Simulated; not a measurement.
Results of a calculation; reference values are marked as such.
Ga III, 29 electrons, occupied as [Ar] 3d10 4s1.

Level of theory: non-relativistic Kohn-Sham, exchange-only PBE, spin-polarised, spherical densities, point nucleus; open shells are filled with parallel spins first (a radial shooting solver on a logarithmic mesh with Libxc functionals).

Energy parts (Ry):
total: -3844.40087
kinetic: 3844.40087
electron-nucleus: -9165.73590
Hartree: 1622.54562
exchange: -145.61146

Orbitals (lengths in bohr, moments of r in powers of bohr; <r^-3> diverges for s and p1/2):
orbital  occ.  eigenvalue (Ry)  <r^-3>
1s up       1        -743.2153       -
1s down     1        -743.2109       -
2s up       1        -91.95272       -
2s down     1        -91.95238       -
2p up       3        -81.63761   844.4
2p down     3        -81.63638   844.4
3s up       1        -11.91440       -
3s down     1        -11.90911       -
3p up       3         -8.57013   110.5
3p down     3         -8.56282   110.8
3d up       5         -2.84421   11.76
3d down     5         -2.82495   11.90
4s up       1         -1.88976       -
4s down     0         -1.77376       -

The highest occupied level is 4s up at -25.711 eV. The spin density at the nucleus is 11.64 e/bohr^3 (1s 0.07, 2s 0.06, 3s -0.13, 4s 11.63), a Fermi contact field of 610 T. Spin moment in Bohr magnetons: 1. Virial ratio -V/T = 2.00000. Summed over all electrons, <r^2> = 18.07 bohr^2, which gives a Langevin (diamagnetic) susceptibility term of -14.3 x 10^-6 cm^3/mol. The density falls to 0.001 e/bohr^3 at r = 3.33 bohr. The electron density at the nucleus is 2.041e+04 e/bohr^3.

The run behind this took 0.25 s on one thread (processor not recorded).
